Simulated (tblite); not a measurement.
Parent: `[CH3:1][CH2:2][C@@H:3]1[CH2:4][C@H:5]1[SiH3:6]` with C1–C2–C3–C4 154°, C5H12Si.

The geometries are computed with GFN2-xTB (gas phase). One conformer each, not checked by frequencies here.

| coordinate of the parent | value |
| --- | --- |
| C1–C2 | 1.526 Å |
| C2–C3 | 1.510 Å |
| C3–C4 | 1.493 Å |
| C4–C5 | 1.506 Å |
| C5–Si6 | 1.880 Å |
| C3–C5 | 1.506 Å |
| C1–C2–C3 | 111.2° |
| C2–C3–C4 | 120.6° |
| C2–C3–C5 | 119.7° |
| C4–C3–C5 | 60.3° |
| C3–C4–C5 | 60.3° |
| C4–C5–Si6 | 120.8° |
| C3–C5–C4 | 59.4° |
| C3–C5–Si6 | 121.1° |

How does the shared frame change in `[CH3:1][CH2:2][C@@H:3]1[CH2:4][C@@:5]1([SiH3:6])[Cl:7]` with C1–C2–C3–C4 -89°, C5H11ClSi? Atoms pair as C1 = C1, C2 = C2, C3 = C3, C4 = C4, C5 = C5, Si6 = Si6 (parent first).

| parent | relative | value in the relative | change |
| --- | --- | --- | --- |
| C1–C2 | C1–C2 | 1.526 Å | 0.000 |
| C2–C3 | C2–C3 | 1.510 Å | 0.000 |
| C3–C4 | C3–C4 | 1.498 Å | +0.005 |
| C4–C5 | C4–C5 | 1.501 Å | -0.005 |
| C5–Si6 | C5–Si6 | 1.893 Å | +0.013 |
| C3–C5 | C3–C5 | 1.501 Å | -0.005 |
| C1–C2–C3 | C1–C2–C3 | 110.9° | -0.3 |
| C2–C3–C4 | C2–C3–C4 | 121.1° | +0.5 |
| C2–C3–C5 | C2–C3–C5 | 121.6° | +1.9 |
| C4–C3–C5 | C4–C3–C5 | 60.1° | -0.2 |
| C3–C4–C5 | C3–C4–C5 | 60.0° | -0.3 |
| C4–C5–Si6 | C4–C5–Si6 | 124.0° | +3.2 |
| C3–C5–C4 | C3–C5–C4 | 59.8° | +0.4 |
| C3–C5–Si6 | C3–C5–Si6 | 126.6° | +5.5 |

Of the parent's bonds, C5–Si6 changes most (+0.013 Å). Bonds of the relative outside the shared frame: C5–Cl7 1.780 Å. Point group C1 → C1.

How does the shared frame change in `[CH3:1][CH2:2][C@@H:3]1[CH2:4][C@:5]1([SiH3:6])/[CH:7]=[N:8]\[CH3:9]` with C1–C2–C3–C4 -87°, C4–C5–C7–N8 60°, C7H15NSi? Atoms pair as C1 = C1, C2 = C2, C3 = C3, C4 = C4, C5 = C5, Si6 = Si6 (parent first).

| parent | relative | value in the relative | change |
| --- | --- | --- | --- |
| C1–C2 | C1–C2 | 1.526 Å | 0.000 |
| C2–C3 | C2–C3 | 1.510 Å | 0.000 |
| C3–C4 | C3–C4 | 1.497 Å | +0.004 |
| C4–C5 | C4–C5 | 1.507 Å | +0.001 |
| C5–Si6 | C5–Si6 | 1.893 Å | +0.013 |
| C3–C5 | C3–C5 | 1.509 Å | +0.003 |
| C1–C2–C3 | C1–C2–C3 | 111.2° | 0.0 |
| C2–C3–C4 | C2–C3–C4 | 119.8° | -0.8 |
| C2–C3–C5 | C2–C3–C5 | 120.8° | +1.1 |
| C4–C3–C5 | C4–C3–C5 | 60.2° | -0.1 |
| C3–C4–C5 | C3–C4–C5 | 60.3° | 0.0 |
| C4–C5–Si6 | C4–C5–Si6 | 119.6° | -1.2 |
| C3–C5–C4 | C3–C5–C4 | 59.5° | +0.1 |
| C3–C5–Si6 | C3–C5–Si6 | 118.2° | -2.9 |

Of the parent's bonds, C5–Si6 changes most (+0.013 Å). Bonds of the relative outside the shared frame: C5–C7 1.485, C7=N8 1.258, N8–C9 1.432 Å. Point group C1 → C1.

Cost: 3 timed runs behind this (GFN2-xTB geometry optimisation; inputs of 18 to 24 atoms) took 0.18 to 2.1 s of wall time each, on one thread of various Arm Neoverse processors. The hosts were shared, so the times are rough.
